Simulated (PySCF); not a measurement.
## HOMO energy and vertical ionisation energy

ωB97X-D3(BJ)/ma-def2-TZVP single points (PySCF) on relaxed neutral molecules. The ionisation energy is the difference of two SCF energies at the neutral's structure.

```
                                         molecule  −ε(HOMO) / eV  vertical ionisation energy / eV
                       `CN(C)CC(F)(F)F` (C4H8F3N)           8.87                             8.63
                          `Fc1ccc(F)cc1` (C6H4F2)           9.36                                ?
                            `Fc1ccccc1F` (C6H4F2)           9.51                             9.36
     1,3-difluorobenzene, `Fc1cccc(F)c1` (C6H4F2)           9.55                             9.41
  4-fluorobenzonitrile, `N#Cc1ccc(F)cc1` (C7H4FN)           9.90                             9.72
  3-fluorobenzonitrile, `N#Cc1cccc(F)c1` (C7H4FN)          10.06                             9.86
3,6-difluoropyridazine, `Fc1ccc(F)nn1` (C4H2F2N2)          10.23                             9.96
```

Fit a straight line to the complete rows and predict the ionisation energy of 1,4-difluorobenzene, `Fc1ccc(F)cc1` (C6H4F2).

IE = -0.050 + 0.9849·(−ε) (6 points, rms 0.05 eV, correlation 0.995). At 9.36 this gives 9.17 eV; the calculation itself gave 9.23 eV, so the fit is off by 0.06.

Timing: 7 timed runs behind this (inputs of 10 to 16 atoms) needed 10 to 86 min of wall time each (median 24 min), on one thread of various AMD EPYC, Arm Neoverse and Intel Xeon processors. The hosts were shared with other jobs, which can slow a run.
